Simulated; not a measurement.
Task: Spin polarisation of the 7p1 shell in neutral lawrencium. Start: [Rn] 5f14 7s2 7p(up 0.5, down 0.5); electrons of 7p are moved from spin down to spin up, other shells keep equal spins. Calculated with a radial shooting solver on a logarithmic mesh with Libxc functionals: scalar-relativistic Kohn-Sham, PBEsol, spin-polarised, spherical densities, point nucleus. Estimate the energy gained and the exchange splitting at a moment of 1 Bohr magnetons.

Result: At moment 1 the spin-polarisation energy is -0.147 eV and the 7p exchange splitting 0.607 eV, that is 0.607 eV per Bohr magneton; E = -I m^2/4 would give I = 0.589 eV.

Timing: of two timed runs behind this, the shorter took 0.47 s of wall time and the longer 0.48 s, on one thread (processor not recorded).
